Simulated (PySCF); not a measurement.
Ti (SMILES [Ti+]), charge +1, quartet.

Input for PySCF:
```python
from pyscf import gto, scf

mol = gto.Mole()
mol.atom = '''
    Ti    0.00000000    0.00000000    0.00000000
'''
mol.basis = 'aug-cc-pvdz'
mol.charge = 1
mol.spin = 3
mol.verbose = 5
mol.build()

mf = scf.UHF(mol)
mf = mf.density_fit(auxbasis='def2-universal-jkfit')
mf.kernel()
mf.analyze()
```

What is the computed total energy (DF-HF/aug-cc-pVDZ (PySCF))?

-848.1486 Eh

What is the computed <S^2> (DF-HF/aug-cc-pVDZ)?

3.751

Give the number of basis functions at the level DF-HF/aug-cc-pVDZ.

59

What is the computed HOMO energy (DF-HF/aug-cc-pVDZ)?

-13.18 eV

These values belong to the state on which the SCF converged, a 3d³ configuration with an empty 4s shell. It is an excited state: the ground state of Ti⁺ is 3d² 4s¹, also a quartet.
